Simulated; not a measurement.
# CHGaGeO: where a starting geometry ends

The starting geometry of this gas-phase singlet was optimised with GFN2-xTB.

| atom | x (Å) | y (Å) | z (Å) |
| --- | --- | --- | --- |
| C | -0.5524 | 0.0918 | 0.6151 |
| Ga | -0.7926 | 1.0322 | -1.4478 |
| Ge | 0.4680 | 1.4642 | 1.2811 |
| O | -1.1842 | -0.5969 | -0.1854 |
| H | 1.4509 | 0.4928 | 0.3974 |

Predict what becomes of its bonds when it is optimised with B3LYP-D3(BJ)/def2-SVP.

A bond breaks, giving a structure given below by its coordinates. Distances that change by over a tenth: C1–Ga2 (2.28 → 2.88 Å), Ga2–Ge3 (3.04 → 2.71 Å). Contacts that open: Ga2–O4 (2.10 → 3.54 Å).

The energy falls by 0.46 eV over 15 steps:

```tsv
step	E − E(last) (eV)
1	0.463
3	0.244
4	0.146
6	0.030
7	0.016
9	0.002
10	0.001
12	0.000
13	0.000
15	0.000
```

Final geometry (Å):

```csv
atom,x (Å),y (Å),z (Å)
C,-0.7020,-0.1788,0.5931
Ga,-0.3000,1.6542,-1.5979
Ge,0.3042,1.4142,1.0326
O,-1.4124,-1.0641,0.3733
H,1.4999,0.6586,0.2592
```

No frequencies were run, so the end isn't proven a minimum. Run with an electronic-structure code, 28 s on 2 threads of Arm Neoverse V2, on a shared host.
